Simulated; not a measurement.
Q: The table gives one normalised radial function P(r) = r R(r) (large component) of Md+ in [Rn] 5f13 7s1 (r in bohr). All-electron calculation, Dirac Kohn-Sham, OLYP, spin-unpolarised, spherical densities, finite nucleus; open shells fill j = l - 1/2 first; Fermi nuclear charge, rms radius 5.89 fm (estimated from 0.836 A^(1/3) + 0.57 fm). Program: a radial shooting solver on a logarithmic mesh with Libxc functionals.

r	P
0.0005824	0.0006
0.0008021	0.0011
0.001105	0.0020
0.001521	0.0036
0.002078	0.0062
0.002862	0.0107
0.003941	0.0184
0.005428	0.0308
0.007474	0.0500
0.01029	0.0776
0.01418	0.1131
0.01952	0.1496
0.02667	0.1691
0.03673	0.1430
0.05058	0.0423
0.06965	-0.1172
0.09592	-0.2281
0.1321	-0.1336
0.1819	0.1600
0.2505	0.3167
0.3422	0.0315
0.4713	-0.4126
0.649	-0.3285
0.8938	0.3183
1.231	0.8469
1.695	0.8484
2.334	0.5107
3.215	0.1953
4.392	0.0463
6.048	0.0055
8.329	0.0003
11.47	0.0000

Which n and l does it have? It may be an empty orbital.

A: n = 6, l = 1: the number of nodes gives n - l - 1 = 4, the rise at small r points to l (this Dirac orbital starts outside the nucleus as r^gamma with gamma = sqrt((l + 1)^2 - (Z/c)^2) = 1.86; the j = 3/2 orbital of l + 1 starts with the same power, but with a smaller coefficient, and then steepens), and the extent must fit the shell. The curve is that of 6p3/2; the two j differ most near the nucleus, where j = l - 1/2 has the larger amplitude, and in heavy atoms j = l - 1/2 is also the more compact. 6p3/2: eigenvalue -28.786 eV, 4 radial nodes at r = 0.0554, 0.155, 0.349, 0.775 bohr, <r> = 1.66 bohr, 90 % of the charge inside 2.42 bohr.

Timing: the run behind this took 0.27 s of wall time on one thread (processor not recorded).
